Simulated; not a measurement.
Consider the redistribution: `C[BH][SnH2][GaH2]` + `[GaH3]` → `[GaH2][SnH3]` + `C[BH][GaH2]`.

Computed with an electronic-structure code on PBE0-D4/def2-TZVP structures; ΔE is electronic, products minus reactants. CCSD(T)/CBS adds triple-zeta CCSD(T) − MP2 to the extrapolated MP2 energy (def2 sets, frozen cores). Functionals use def2-TZVPP. Elements past krypton have def2 core potentials. For Ga, Sn outer-core shells are correlated without core-valence functions, which leaves a few kJ/mol of doubt a bond. Scalar relativity is left out up to krypton. One conformer a species, not always the lowest.

```
           level  ΔE (kJ/mol)
       revPBE-D4         11.3
      r2SCAN0-D4         12.2
            BLYP          6.8
            PBE0          9.3
         r2SCAN0         11.2
           BHLYP          8.7
CCSD(T)/def2-SVP         13.7
   MP2/CBS(def2)         20.8
```

Q: What does CCSD(T)/CBS give? (An estimate is asked.)

A: Computed: +14.3 kJ/mol. The listed levels differ from it by -3.0, -2.1, -7.5, -5.0, -3.1, -5.6, -0.6, 6.5 kJ/mol.

Largest T1 diagnostic among the species: 0.014.

In def2-TZVPP, CCSD(T) changes the Hartree–Fock value by +3.5 kJ/mol (the triples alone add +1.5 kJ/mol) and MP2 changes it by +10.0 kJ/mol. Leaving LDA and LC-ωPBE aside and taking each functional with its dispersion term where it has one, the values, not all of them listed here, spread over 6.2 kJ/mol, from B97M-V to PBE-QIDH. The D4 term adds +3.5 kJ/mol with B3LYP and +2.2 kJ/mol with PBE0; it sums over pairs of atoms, weighted by their polarisabilities, and B3LYP, whose exchange is more repulsive, gets the larger term.

B3LYP here is the variant with VWN-RPA as its local correlation; programs differ in this.

CCSD(T)/CBS has its own doubt, a few kJ/mol and more with outer-core shells, so smaller differences from it don't rank the levels.

Wall times of runs on species here (4 to 12 atoms): revPBE-D4/def2-TZVPP single point (4 runs), 0.65 to 9.5 s each on 2 threads, plus one NVIDIA H100 GPU for one of the runs; PBE0-D4/def2-TZVP vibrational analysis (4 runs), 14 s to 3.1 min each on 2 threads, plus one NVIDIA H100 GPU for one of the runs. They ran on AMD EPYC 7R13 or Arm Neoverse V2 (where recorded). Some hosts and some GPUs were shared with other jobs. The program was a development build.
